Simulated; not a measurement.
Excited configurations of Fm I: one electron is placed in a higher orbital outside [Rn] 5f12 7s1. The ground configuration is [Rn] 5f12 7s2. Calculated with a radial shooting solver on a logarithmic mesh with Libxc functionals: scalar-relativistic Kohn-Sham, LDA (Slater exchange, Perdew-Wang correlation), spin-unpolarised, spherical densities, point nucleus. Excitation = E - E(ground); binding = E(ion) - E, where the ion is the core of charge +1; n* = 1/sqrt(2 binding) in atomic units, and the quantum defect is n - n*.

outer orbital  excitation (eV)  binding (eV)     n*  <r> (bohr)
6d                       3.579         3.427  1.993       4.194
6f                       6.082         0.923  3.839       17.06
7p                       3.538         3.468  1.981       5.791
7d                       5.569         1.437  3.077       12.08
7f                       6.362         0.644  4.596       28.78

The Delta-SCF ionisation energy is 7.006 eV (NIST Atomic Spectra Database: 6.5 eV, semi-empirical). Self-interaction in the functional shifts the binding energies and quantum defects, so they are the method's values and not measured ones. Spin polarisation and multiplet splitting are left out, so open shells lie too high by an amount that depends on their filling. Spin-orbit splitting is averaged out at the scalar-relativistic level.

Beside tabulated values, note that spin-unpolarised runs miss the spin-polarisation part of the exchange energy of open shells, and scalar-relativistic runs lack spin-orbit coupling.

Run times: 7 timed runs behind this took 0.18 to 0.3 s of wall time each (median 0.2 s), on one thread (processor not recorded).
